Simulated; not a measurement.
One start relaxed at several levels (unnamed code in def2-TZVP; correlated levels with the program's default frozen cores; PBE unrestricted, r2SCAN unrestricted, B3LYP (VWN5) unrestricted, PBE0 unrestricted, CCSD(T) unrestricted): silanone, multiplicity 1.

```xyz
4

Si     0.0010     0.0473    -0.0171
O     -0.2776     1.5025    -0.0131
H     -1.0407    -0.9846    -0.0037
H      1.3174    -0.5652     0.0339
```
Charge 0, spin multiplicity 1.

CCSD(T) started from a stationary point reached with PBE0/def2-TZVP. Bonds are judged by distance (1.2 times the sum of covalent radii, 1.32 for bridging hydrogen, 1.5 where pieces are held stiffly; atoms across a flat four-ring of two O, N, S or halogen bridges, and doubly bridged s-block atoms, are not joined).

```tsv
level	first stationary point	lowering from it (kcal/mol)	final structure	point group	O–Si bonds (Å)	Si–H bonds (Å)	lowest mode (cm⁻¹)	rough cost (core-s, shared machine)
PBE	minimum	0.0	same bonds	C2v	1.535	1.498	654	20
r2SCAN	minimum	0.0	same bonds	C2v	1.521	1.486	680	30
B3LYP (VWN5)	minimum	0.0	same bonds	C2v	1.520	1.481	688	30
PBE0	minimum	0.0	same bonds	C2v	1.516	1.486	685	20
CCSD(T)	minimum	0.0	same bonds	C2v	1.526	1.480	689	400 (from a pre-relaxed start)
```

No other multiplicity that converged ends lower.
PBE, r2SCAN, B3LYP (VWN5), PBE0: At the end point <S²> = 0.00.
CCSD(T): At the end point <S²> of the reference = 0.00.
CCSD(T): The T1 diagnostic is 0.022, a warning sign for a single-reference method.
